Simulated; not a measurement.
Relaxation of W(CMe)(NH2)3 (C₂H₉N₃W) with RKS r2SCAN-D4/def2-SVP.

```sh
$ dft run in.yaml --threads 2 --pin off --events-out ev --progress --plain --max-ram 20480MiB --backend cpu
```

```yaml
crystal:
  periodic: [false, false, false]
  atoms:
    - {symbol: W, position_ang: [-0.002780, 0.001350, -0.763540]}
    - {symbol: C, position_ang: [0.002040, -0.003040, 1.099960]}
    - {symbol: C, position_ang: [0.007940, -0.005600, 2.546420]}
    - {symbol: H, position_ang: [-1.012480, 0.035000, 2.934220]}
    - {symbol: H, position_ang: [0.485200, -0.911860, 2.926380]}
    - {symbol: H, position_ang: [0.556340, 0.858640, 2.928340]}
    - {symbol: N, position_ang: [1.932540, -0.030170, -1.169510]}
    - {symbol: H, position_ang: [2.232560, -0.032610, -2.151610]}
    - {symbol: H, position_ang: [2.763130, -0.043300, -0.581600]}
    - {symbol: N, position_ang: [-0.944780, 1.694810, -1.158470]}
    - {symbol: H, position_ang: [-1.094000, 1.961110, -2.139010]}
    - {symbol: H, position_ang: [-1.346670, 2.418110, -0.566410]}
    - {symbol: N, position_ang: [-1.000100, -1.657430, -1.169690]}
    - {symbol: H, position_ang: [-1.154910, -1.912140, -2.152330]}
    - {symbol: H, position_ang: [-1.424040, -2.372870, -0.583120]}
basis:
  gaussian: {orbitals: def2-SVP}
hamiltonian: {xc: r2scan, dispersion: d4}
scf: {lower_state_search: "off"}
output: {orbitals: {seedname: orbitals}}
relax: {f_tol: 0.02, max_steps: 100}
```

Hardware: 2 threads of AMD EPYC 7R13 on a shared host. Wall time 20 s.

Positions (Å) and forces (eV/Å) at steps 1, 2, 3, 4, 6 of 6:

```xyz
15
step=1 energy=-8510.0172 eV
W    -0.003    0.001   -0.764    0.010   -0.010    4.844
C     0.002   -0.003    1.100   -0.014    0.007   -5.024
C     0.008   -0.006    2.546    0.003    0.002    0.032
H    -1.012    0.035    2.934   -0.359    0.014    0.277
H     0.485   -0.912    2.926    0.167   -0.318    0.273
H     0.556    0.859    2.928    0.192    0.301    0.276
N     1.933   -0.030   -1.170   -0.160    0.007   -0.450
H     2.233   -0.033   -2.152    0.009    0.000    0.152
H     2.763   -0.043   -0.582   -0.168    0.001    0.072
N    -0.945    1.695   -1.158    0.081   -0.143   -0.460
H    -1.094    1.961   -2.139   -0.004    0.007    0.153
H    -1.347    2.418   -0.566    0.079   -0.141    0.079
N    -1.000   -1.657   -1.170    0.088    0.139   -0.445
H    -1.155   -1.912   -2.152   -0.008   -0.011    0.150
H    -1.424   -2.373   -0.583    0.085    0.145    0.073
15
step=2 energy=-8510.2837 eV
W    -0.002    0.001   -0.672   -0.004    0.005   -1.401
C     0.002   -0.003    1.071    0.002    0.000    0.430
C     0.007   -0.006    2.533    0.002    0.000    0.256
H    -1.017    0.036    2.936   -0.076    0.003    0.076
H     0.485   -0.916    2.929    0.034   -0.067    0.076
H     0.559    0.860    2.932    0.040    0.062    0.076
N     1.902   -0.028   -1.174    0.175   -0.003    0.010
H     2.188   -0.029   -2.157   -0.075    0.000    0.116
H     2.735   -0.044   -0.593   -0.030    0.001    0.037
N    -0.929    1.668   -1.163   -0.085    0.151    0.009
H    -1.073    1.921   -2.145    0.037   -0.066    0.116
H    -1.333    2.394   -0.578    0.014   -0.025    0.038
N    -0.982   -1.631   -1.172   -0.091   -0.148    0.009
H    -1.133   -1.874   -2.155    0.039    0.061    0.115
H    -1.410   -2.347   -0.591    0.016    0.026    0.038
15
step=3 energy=-8510.3112 eV
W    -0.002    0.002   -0.719    0.001   -0.001    0.031
C     0.002   -0.003    1.040    0.001    0.001   -0.112
C     0.007   -0.006    2.511    0.000    0.000    0.056
H    -1.017    0.037    2.919   -0.028    0.001    0.014
H     0.484   -0.918    2.912    0.013   -0.025    0.014
H     0.560    0.860    2.915    0.015    0.023    0.014
N     1.915   -0.028   -1.169    0.079   -0.001   -0.072
H     2.226   -0.030   -2.143   -0.014    0.000    0.047
H     2.732   -0.043   -0.563   -0.057    0.001    0.020
N    -0.936    1.680   -1.157   -0.039    0.070   -0.073
H    -1.091    1.955   -2.130    0.007   -0.012    0.047
H    -1.330    2.391   -0.547    0.028   -0.050    0.020
N    -0.990   -1.643   -1.166   -0.041   -0.068   -0.073
H    -1.151   -1.909   -2.141    0.006    0.011    0.047
H    -1.408   -2.344   -0.561    0.030    0.049    0.020
15
step=4 energy=-8510.3138 eV
W    -0.002    0.002   -0.731    0.001    0.000    0.029
C     0.003   -0.003    1.026    0.000    0.000    0.004
C     0.007   -0.006    2.500    0.000    0.000   -0.004
H    -1.019    0.040    2.907   -0.008    0.001    0.007
H     0.480   -0.920    2.900    0.003   -0.007    0.007
H     0.562    0.858    2.904    0.005    0.006    0.007
N     1.919   -0.028   -1.170   -0.013    0.000   -0.013
H     2.244   -0.030   -2.137    0.022    0.000   -0.020
H     2.720   -0.043   -0.546    0.005    0.000    0.016
N    -0.938    1.683   -1.158    0.006   -0.011   -0.014
H    -1.100    1.971   -2.123   -0.011    0.019   -0.019
H    -1.324    2.380   -0.529   -0.003    0.004    0.016
N    -0.991   -1.646   -1.167    0.007    0.011   -0.013
H    -1.160   -1.925   -2.134   -0.012   -0.019   -0.020
H    -1.400   -2.334   -0.542   -0.003   -0.004    0.017
15
step=6 energy=-8510.3142 eV
W    -0.002    0.002   -0.735    0.000    0.000    0.004
C     0.003   -0.003    1.023    0.000    0.000    0.001
C     0.007   -0.006    2.497    0.000    0.000   -0.003
H    -1.018    0.047    2.904   -0.001    0.001    0.000
H     0.474   -0.923    2.898    0.000   -0.001    0.000
H     0.568    0.854    2.902    0.001    0.001    0.000
N     1.920   -0.027   -1.172    0.007    0.001   -0.003
H     2.256   -0.029   -2.136   -0.001    0.000    0.004
H     2.715   -0.041   -0.540   -0.001    0.000   -0.002
N    -0.939    1.683   -1.160   -0.004    0.006   -0.003
H    -1.107    1.981   -2.122    0.001   -0.001    0.004
H    -1.323    2.375   -0.523    0.001   -0.001   -0.002
N    -0.991   -1.648   -1.168   -0.003   -0.006   -0.004
H    -1.166   -1.936   -2.132    0.001    0.001    0.004
H    -1.397   -2.330   -0.535    0.001    0.001   -0.002
```

In the def2 sets W takes a core potential; there is no spin–orbit coupling. The restricted singlet is unstable towards broken spin symmetry in Hartree–Fock (as tested in another run); at r2SCAN-D4/def2-SVP this wasn't settled.
